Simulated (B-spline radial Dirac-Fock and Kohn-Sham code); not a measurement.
# Compton profile of Bk⁷⁰⁺

System: berkelium as Bk⁷⁰⁺, configuration 1s2 2s2 2p6 3s2 3p6 3d9.

Method: the impulse approximation on configuration-average Dirac-Fock orbitals. Computed with a radial finite-basis atomic code. pz is in atomic units of momentum; subshell profiles are per electron, for a selection of subshells; open shells are spread over both j values by their weights.

| pz | J total | J 1s1/2 | J 2s1/2 | J 3s1/2 | J 3d5/2 |
| --- | --- | --- | --- | --- | --- |
| 0 | 0.6418 | 0.00681 | 0.0245 | 0.0518 | 0.0225 |
| 1.2 | 0.6396 | 0.00681 | 0.0244 | 0.0508 | 0.0225 |
| 1.7 | 0.6375 | 0.00681 | 0.0243 | 0.0498 | 0.0225 |
| 2.4 | 0.6331 | 0.00680 | 0.0241 | 0.0480 | 0.0225 |
| 3.5 | 0.6233 | 0.00679 | 0.0237 | 0.0441 | 0.0225 |
| 5 | 0.6039 | 0.00677 | 0.0230 | 0.0373 | 0.0225 |
| 7.1 | 0.5656 | 0.00673 | 0.0216 | 0.0269 | 0.0223 |
| 10 | 0.4955 | 0.00666 | 0.0191 | 0.0148 | 0.0215 |
| 14 | 0.3853 | 0.00651 | 0.0151 | 0.00618 | 0.0187 |
| 21 | 0.2256 | 0.00616 | 0.00855 | 0.00424 | 0.0109 |
| 29 | 0.1237 | 0.00564 | 0.00367 | 0.00312 | 0.00432 |
| 42 | 0.05314 | 0.00468 | 0.000914 | 0.000710 | 0.000787 |
| 60 | 0.02103 | 0.00337 | 0.000580 | 0.000139 | 8.58e-05 |
| 85 | 0.008270 | 0.00201 | 0.000484 | 0.000123 | 6.59e-06 |

J(0) = 0.6418. The 3p3/2 subshell gives the largest part, 21 %.

Mean momentum ⟨p⟩ by subshell (a.u.): 1s1/2 124, 2s1/2 44.1, 2p1/2 56.8, 2p3/2 44.2, 3s1/2 22.3, 3p1/2 26.4, 3p3/2 22.8, 3d3/2 27.1, 3d5/2 26.1.
